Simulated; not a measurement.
vanadium atom (V), quartet.

The input:
Input:
```yaml
crystal:
  periodic: [false, false, false]
  atoms:
    - {symbol: V, position_ang: [0.00000000, 0.00000000, 0.00000000]}
basis:
  gaussian:
    orbitals: def2-SVP
hamiltonian:
  xc: hf
magnetization: {spin_polarized: true, initial_magnetization: 3}
```

**Question.** What is the computed number of basis functions (HF/def2-SVP)?

**Answer.** 31

**Question.** What is the computed <S^2> (HF/def2-SVP)?

**Answer.** 3.763

**Question.** What is the computed total energy (HF/def2-SVP)?

**Answer.** -942.7522 Eh
